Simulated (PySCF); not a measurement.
**Quadrupole couplings in Sb(SiH3)3 ([SiH3][Sb]([SiH3])[SiH3], H₉SbSi₃)**

Geometry:
| atom | x (Å) | y (Å) | z (Å) |
| --- | --- | --- | --- |
| Sb1 | 0.050 | -0.003 | 1.561 |
| Si2 | 2.115 | -0.014 | 0.017 |
| H3 | 1.727 | -0.011 | -1.428 |
| H4 | 2.934 | -1.232 | 0.299 |
| H5 | 2.941 | 1.199 | 0.301 |
| Si6 | -1.033 | 1.828 | 0.105 |
| H7 | -0.949 | 1.501 | -1.352 |
| H8 | -0.331 | 3.125 | 0.353 |
| H9 | -2.470 | 1.975 | 0.489 |
| Si10 | -1.067 | -1.829 | 0.123 |
| H11 | -0.850 | -1.594 | -1.338 |
| H12 | -2.537 | -1.838 | 0.401 |
| H13 | -0.499 | -3.161 | 0.492 |

Calculated values (PySCF 2.14 with density-fitted X2C routines): field gradients with picture change, PBE0/pcSseg-1 (x2c-TZVPall-2c with s functions decontracted on Sb, pcSseg-1 with s functions decontracted on Si), two-component X2C with spin–orbit coupling (screened-nuclear two-electron part), isolated molecule, Gaussian nuclear model, PBE0-D3(BJ)/def2-SVP geometry.

Quadrupole moments (barn): 121Sb -0.543.

(1) Give Vzz, the asymmetry η and eQq/h.

(2) Where would the pure NQR of 121Sb at Sb1 lie?

(3) What do the heavy atoms' gradients become without picture change?

Answers

(1) 
```
nucleus  atoms  Vzz (au)     η  eQq/h (MHz)
  121Sb    Sb1    -2.295  0.04        292.9
```

(2) I = 5/2 and η near 0: ν(±1/2 ↔ ±3/2) = 3/20 |eQq/h| = 44 MHz and ν(±3/2 ↔ ±5/2) = 88 MHz, for the free molecule; solids mostly lie some per cent lower.

(3) 
| atoms | with picture change | without |
| --- | --- | --- |
| Sb1 | -2.295 | -2.478 |

Vzz in au. Without picture change the untransformed operator acts on decoupled orbitals, whose amplitude near the nucleus is too large.

Time and hardware: the PySCF run behind this (13 atoms in its input) took 3.8 min on one thread of Arm Neoverse V1, with a peak memory of 1.6 GiB. The host was shared, so the time is rough.
